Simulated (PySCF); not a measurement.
**Ga(NH2Me)Et3: computed shieldings and shifts**

Ga(NH2Me)Et3, C7H20GaN, point group C1.

Geometry (Å), atoms numbered from 1 in this order:
```xyz
29

Ga   -0.0490   -0.0758   -0.3616
N    -0.0795   -0.0194    1.8003
C     0.5446   -1.1656    2.4555
H    -1.0568    0.0733    2.0773
H     0.3771    0.8518    2.0709
H     0.5185   -1.1028    3.5556
H     0.0311   -2.0840    2.1402
H     1.5906   -1.2416    2.1294
C     1.9313   -0.1002   -0.6728
C     2.3054    0.1778   -2.1281
H     2.3520   -1.0728   -0.3604
H     2.4081    0.6567   -0.0218
H     3.3956    0.1767   -2.3031
H     1.8732   -0.5733   -2.8105
H     1.9289    1.1588   -2.4639
C    -0.9721    1.6712   -0.7055
C    -0.2247    2.8985   -0.1903
H    -1.9960    1.6434   -0.2894
H    -1.1151    1.7588   -1.7976
H    -0.7371    3.8502   -0.4174
H    -0.0920    2.8790    0.9071
H     0.7876    2.9682   -0.6219
C    -1.1123   -1.7471   -0.6600
C    -2.4589   -1.7844    0.0580
H    -0.5095   -2.6330   -0.3911
H    -1.2761   -1.8351   -1.7491
H    -3.0513   -2.6878   -0.1712
H    -2.3469   -1.7672    1.1579
H    -3.0862   -0.9165   -0.2057
```

GIAO calculations in PySCF 2.14.0 with density-fitted response routines on the PBE0-D3(BJ)/def2-SVP structure: isolated species, non-relativistic, equivalent atoms averaged; basis pcSseg-1 (pcSseg-2 on Ga).

(1) Give the isotropic shieldings (ppm) with B3LYP, PBE, PBE0.

(2) And the chemical shifts, against references computed in the same way?

(3) Which part of the shielding of Ga1 depends on the functional?

Results:

(1) 
```tsv
atoms	environment	B3LYP	PBE	PBE0
Ga1	Ga bonded to 3 C, N	1327	1284	1357
N2	nitrogen bonded to C, Ga, 2 H	227.1	226.2	233.8
C3	carbon bonded to N, 3 H	150.7	151.5	156.5
C10/C17/C24	carbon bonded to C, 3 H	165.9	166.8	171.8
C9/C16/C23	carbon bonded to C, Ga, 2 H	177.4	177.6	184.3
H6/H7/H8	hydrogen on a carbon bonded to N	28.95	28.77	28.87
H4/H5	hydrogen on a nitrogen bonded to C, Ga	29.95	29.75	29.89
H13/H14/H15/H20/H21/H22/H27/H28/H29	hydrogen on a carbon bonded to C	30.30	30.09	30.22
H11/H12/H18/H19/H25/H26	hydrogen on a carbon bonded to C, Ga	31.21	30.90	31.14
HOMO–LUMO gap (eV)	–	6.06	4.52	6.60
```

(2) 
```json
{"atoms": "Ga1", "nucleus, reference": "⁷¹Ga, [Ga(H2O)6]3+", "B3LYP": "472", "PBE": "463", "PBE0": "460"}
{"atoms": "N2", "nucleus, reference": "¹⁵N, NH3", "B3LYP": "36.5", "PBE": "38.9", "PBE0": "31.8"}
{"atoms": "C3", "nucleus, reference": "¹³C, TMS", "B3LYP": "28.5", "PBE": "28.6", "PBE0": "27.9"}
{"atoms": "C10/C17/C24", "nucleus, reference": "¹³C, TMS", "B3LYP": "13.4", "PBE": "13.2", "PBE0": "12.6"}
{"atoms": "C9/C16/C23", "nucleus, reference": "¹³C, TMS", "B3LYP": "1.8", "PBE": "2.4", "PBE0": "0.1"}
{"atoms": "H6/H7/H8", "nucleus, reference": "¹H, TMS", "B3LYP": "2.43", "PBE": "2.42", "PBE0": "2.40"}
{"atoms": "H4/H5", "nucleus, reference": "¹H, TMS", "B3LYP": "1.43", "PBE": "1.45", "PBE0": "1.38"}
{"atoms": "H13/H14/H15/H20/H21/H22/H27/H28/H29", "nucleus, reference": "¹H, TMS", "B3LYP": "1.08", "PBE": "1.10", "PBE0": "1.04"}
{"atoms": "H11/H12/H18/H19/H25/H26", "nucleus, reference": "¹H, TMS", "B3LYP": "0.17", "PBE": "0.30", "PBE0": "0.13"}
```

(3) Diamagnetic: B3LYP 2648, PBE 2648, PBE0 2648 ppm; paramagnetic: B3LYP -1321, PBE -1364, PBE0 -1290 ppm. The diamagnetic part, set mainly by inner electrons, hardly moves; the paramagnetic part goes with low-lying magnetically allowed excitations and carries the spread.

Relativistic effects, spin–orbit coupling among them, are left out; they matter for Ga and for the light atoms bonded to it. Experimental scales use liquid or dissolved standards, which lie at an offset from isolated NH3 (liquid NH3: subtract about 20 ppm).

Wall time of the runs with 29 atoms in the input: B3LYP/pcSseg-1 Ga:pcSseg-2 NMR shielding, 67 s; PBE/pcSseg-1 Ga:pcSseg-2 NMR shielding, 91 s; PBE0/pcSseg-1 Ga:pcSseg-2 NMR shielding, 92 s. They ran on 2 threads of Intel Xeon Platinum 8259CL. Each time covers all that its run computed. The hosts were shared with other jobs, which can slow a run.
